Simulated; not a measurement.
Values are calculated unless marked as measured or tabulated.
Species: Md. Configuration: [Rn] 5f13 7s2 (the NIST ground configuration).

Code: a radial shooting solver on a logarithmic mesh with Libxc functionals. Model: Dirac Kohn-Sham, PBE, spin-unpolarised, spherical densities, finite nucleus; open shells fill j = l - 1/2 first; Fermi nuclear charge, rms radius 5.89 fm (estimated from 0.836 A^(1/3) + 0.57 fm).

Energy parts (hartree):
| part | energy |
|---|---|
| total | -35811.1764 |
| kinetic | 46423.4636 |
| electron-nucleus | -94848.5464 |
| Hartree | 13185.9199 |
| exchange-correlation | -572.0136 |

Orbitals (lengths in bohr, moments of r in powers of bohr; <r^-3> diverges for s and p1/2):
orbital,occ.,eigenvalue (hartree),<r^4>,<r^-3>,<r^2>
1s1/2,2,-5356.715,1.174e-07,-,0.0001990
2s1/2,2,-1037.786,0.00001510,-,0.002882
2p1/2,2,-1005.700,8.324e-06,-,0.001934
2p3/2,4,-779.3870,0.00001881,49880,0.003088
3s1/2,2,-269.4194,0.0005366,-,0.01874
3p1/2,2,-254.3427,0.0004450,-,0.01663
3p3/2,4,-200.9387,0.0008031,12900,0.02264
3d3/2,4,-177.2085,0.0004956,2318,0.01678
3d5/2,6,-167.0284,0.0005824,1678,0.01835
4s1/2,2,-72.11865,0.01041,-,0.08529
4p1/2,2,-65.04602,0.01031,-,0.08393
4p3/2,4,-50.48447,0.01736,3585,0.1094
4d3/2,4,-39.32658,0.01725,616.8,0.1062
4d5/2,6,-36.75632,0.01976,433.0,0.1139
4f5/2,6,-22.05265,0.01815,112.9,0.1025
4f7/2,8,-21.33441,0.01935,104.2,0.1060
5s1/2,2,-16.57096,0.1681,-,0.3470
5p1/2,2,-13.62310,0.1928,-,0.3685
5p3/2,4,-9.82225,0.3298,928.8,0.4813
5d3/2,4,-5.50870,0.5044,137.4,0.5795
5d5/2,6,-4.94882,0.5906,94.42,0.6260
5f5/2,6,-0.23596,5.102,13.09,1.432
5f7/2,7,-0.15744,7.010,11.54,1.596
6s1/2,2,-2.25191,4.209,-,1.702
6p1/2,2,-1.37501,6.948,-,2.137
6p3/2,4,-0.80571,16.03,125.4,3.189
7s1/2,2,-0.15045,450.5,-,16.61

The highest occupied level is 7s1/2 at -4.094 eV. The density falls to 0.001 e/bohr^3 at r = 4.99 bohr. The electron density at the nucleus is 1.328e+07 e/bohr^3. Summed over all electrons, <r^2> = 86.57 bohr^2, which gives a Langevin (diamagnetic) susceptibility term of -68.6 x 10^-6 cm^3/mol.

The calculation behind this needed 0.21 s (wall time) on one thread (processor not recorded).
